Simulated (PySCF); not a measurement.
The aim was a calculation of C$_{7}$H$_{8}$O, charge +1, doublet (typed; the unrestricted solution is spin-contaminated), geometry from GFN2-xTB (a state made from the parent by changing its charge; the spin is typed, not shown lowest) with HF/6-31G run with PySCF.

PySCF was given this input:
```python
from pyscf import gto, scf

mol = gto.Mole()
mol.atom = '''
    C    -2.799949    0.220933   -0.152618
    O    -1.651596   -0.428806   -0.640597
    C    -0.442011   -0.171020   -0.226840
    C     0.595876   -0.940413   -0.847247
    C     1.902987   -0.749865   -0.486806
    C     2.228087    0.199474    0.490990
    C     1.220888    0.961418    1.108118
    C    -0.095191    0.789674    0.765008
    H    -3.642640   -0.212516   -0.690846
    H    -2.926894    0.057316    0.922729
    H    -2.760133    1.299389   -0.338642
    H     0.306282   -1.661941   -1.596022
    H     2.684315   -1.329265   -0.954044
    H     3.259384    0.349054    0.774625
    H     1.490285    1.688228    1.859425
    H    -0.861957    1.378972    1.243919
'''
mol.basis = '6-31g'
mol.charge = 1
mol.spin = 2
mol.verbose = 4
mol.build()

mf = scf.UHF(mol)
mf.kernel()
```

What the program printed (banner, timings and long lists left out):

```
Traceback (most recent call last):
  File "input.py", line 26, in <module>
  File "site-packages/pyscf/gto/mole.py", line 2604, in build
  File "site-packages/pyscf/gto/mole.py", line 2392, in nelec
RuntimeError: Electron number 57 and spin 2 are not consistent
Note mol.spin = 2S = Nalpha - Nbeta, not 2S+1
```

Problem. Diagnose this run.

Solution. spin was given the multiplicity 2S+1, but PySCF reads 2S. The program stops before any SCF cycle: `RuntimeError: Electron number 57 and spin 2 are not consistent`. Mend: spin=1.
```diff
 mol.charge = 1
-mol.spin = 2
+mol.spin = 1
 mol.build()
```
The mended run converges to -344.19308 Eh.
